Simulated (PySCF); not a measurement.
## Static response to an electric field

Compound: Fe(TeMe2)(CO)4, C6H6FeO4Te (singlet state).
Geometry (PBE0-D3(BJ)/def2-SVP, Å), atoms numbered from 1 in this order:
```
atom  x, y, z in Å
Fe1    0.403    0.603   -1.234
Te2    0.297    0.563    1.299
C3     0.893   -1.448    1.743
C4    -1.781    0.206    1.689
H5     0.296   -2.134    1.130
H6     0.753   -1.646    2.813
H7     1.954   -1.533    1.475
H8    -2.114   -0.646    1.083
H9    -1.922    0.010    2.760
H10   -2.325    1.112    1.393
C11    0.461    0.628   -2.990
O12    0.494    0.640   -4.134
C13    2.167    0.466   -1.111
O14    3.311    0.364   -1.043
C15   -0.319    2.226   -1.190
O16   -0.789    3.275   -1.175
C17   -0.595   -0.858   -1.237
O18   -1.240   -1.813   -1.194
```

Level: PBE0/def2-SVPD (PySCF), static field, nuclei fixed, core orbitals frozen in the response. The polarisability tensor in these axes (au):

```
x   147.31  -3.33  -7.74
y    -3.33 144.43 -11.50
z    -7.74 -11.50 168.16
```

Q: What are the eigenvalues, a third of the trace, and Δα (Δα² = ½Σ(αi − αj)² over the three pairs)?

A: Principal values 136.22, 149.50 and 174.18 au; mean 153.30 au = 22.72 Å³ = 25.28 × 10⁻⁴⁰ C²·m²/J; Δα = 33.36 au (22 % of the mean).

Q: What is the dipole moment, and where does it point?

A: (-1.04, -1.39, 5.07) D, 5.36 D in size, pointing from the negative to the positive side. Measured along this direction, the outermost atoms are O12 at the negative end and H9 and H6 at the positive end.

Q: Find the Langevin capture rate constant for O2+ (31.990 u) meeting this molecule (327.868 u), k = 2.342 × 10⁻⁹ cm³/s × √(α in Å³ / reduced mass in u).

A: The reduced mass is 29.15 u, so k = 2.07 × 10⁻⁹ cm³/s. The formula leaves out the permanent dipole, which adds to the capture rate.

Q: Sum over states: ᾱ = Σ f/ω², ω in Eh. What share falls to these 15 lowest TDDFT singlets (eV, f)? 3.22, 0.0005; 3.26, 0.0011; 3.62, 0.0008; 3.75, 0.0144; 4.01, 0.0002; 4.05, 0.0000; 4.14, 0.0002; 4.23, 0.0189; 4.64, 0.0002; 4.66, 0.0047; 4.73, 0.0045; 4.75, 0.0090; 4.81, 0.0037; 4.86, 0.0026; 4.89, 0.0114.

A: They add up to 2.88 au, 1.9 % of the 153.30 au; the largest single term is 0.78 au, from the state at 4.23 eV. Terms in order: 0.04, 0.07, 0.05, 0.76, 0.01, 0.00, 0.01, 0.78, 0.01, 0.16, 0.15, 0.30, 0.12, 0.08, 0.35 au. Higher excitations give the rest. The strengths listed sum to 0.072.

Q: Give the principal axes and the span of the nuclei along them.

A: Largest value along (-0.22, -0.33, 0.92), where the nuclei span 7.07 Å; middle along (0.83, -0.55, 0.00), 5.10 Å; least along (0.51, 0.76, 0.40), 4.12 Å. The response follows the extents in order.

Q: What would n − 1 = 2πNα be for an ideal gas of these molecules at 400 K and 1 atm, electronic part alone?

A: N = p/kT = 1.8347 × 10¹⁹ cm⁻³, so n − 1 = 2π × N × 22.72 × 10⁻²⁴ cm³ = 2619 × 10⁻⁶ at long wavelengths.

Q: What depolarisation ratio follows for Rayleigh scattering of linearly polarised light, taking the static tensor?

A: ρ = 3Δα²/(45ᾱ² + 4Δα²) = 3339.2/(1057540 + 4452.2) = 0.00314.

Isolated species at its PBE0-D3(BJ)/def2-SVP geometry, gas phase. Atoms past krypton carry effective core potentials; spin–orbit coupling is left out.

The TDDFT PBE0/def2-SVPD run behind this (18 atoms in its input) took 4.1 min of wall time on one thread of Arm Neoverse V2, with a peak memory of 1.6 GiB. The host was shared with other jobs, which can slow a run.
